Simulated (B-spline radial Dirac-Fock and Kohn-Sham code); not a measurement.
# Auger decay of the 4p3/2 hole in Bk⁴⁺

System: Bk⁴⁺ in the configuration [Rn] 5f7, inside a Watson sphere of charge -4 and radius 2.2 Å (a model of the Madelung potential; inside it an electron's potential energy is raised by 26.2 eV).

Input of the calculation (task.json; shells as n, l, electrons):

```json
{"items": [{
  "Z": 97,
  "q": 4,
  "cfg": [[1, 0, 2], [2, 0, 2], [2, 1, 6], [3, 0, 2], [3, 1, 6], [3, 2, 10], [4, 0, 2], [4, 1, 6], [4, 2, 10], [4, 3, 14], [5, 0, 2], [5, 1, 6], [5, 2, 10], [5, 3, 7], [6, 0, 2], [6, 1, 6]],
  "A": 247,
  "rrms": 5.8153,
  "watson": [-4, 2.2],
  "do": ["binding", "quiet", "decay"],
  "holes": ["K", "L1", "L2", "L3", "M1", "M2", "M3", "M4", "M5", "N1", "N2", "N3", "N4", "N5", "N6", "N7"]
}]}
```

Launch: `python xray_run.py task.json out`

Method: independent-particle radiative and Coulomb Auger rates from relativistic LDA hole-state orbitals, with Dirac-Fock energies. Computed with a radial finite-basis atomic code. Kinetic energies are configuration averages from the vacuum level; the two-hole energies are estimated from single-hole states.

```tsv
transition	kinetic energy (eV)	width (meV)	share (%)
N3-N5O3	47.97	1420	15.8
N3-N4O4	109.5	200	2.2
N3-N4O5	121.2	299	3.3
N3-N5O4	165.5	1290	14.4
N3-N5O5	178.2	1550	17.3
N3-N5P1	253.2	252	2.8
N3-N6O1	279.9	103	1.1
N3-N5P2	280.4	236	2.6
N3-N7O1	294.8	242	2.7
N3-N5P3	296.4	221	2.5
N3-N5O7	305.8	127	1.4
N3-N7O2	372.7	184	2.1
N3-N6O3	438.0	541	6.0
N3-N7O3	453.0	657	7.3
N3-N7O5	583.1	112	1.3
N3-O3O5	835.2	123	1.4
```

Coster-Kronig rates are the weakest part of this model and often come out 1.5 to 2.5 times too large. The listed channels hold 84 % of the non-radiative rate. Summed by principal shells, of 8.96 eV in all: NNO 79.8 %, NNP 12.1 %, NOO 6.3 %, NOP 1.1 %, NNN 0.7 %.
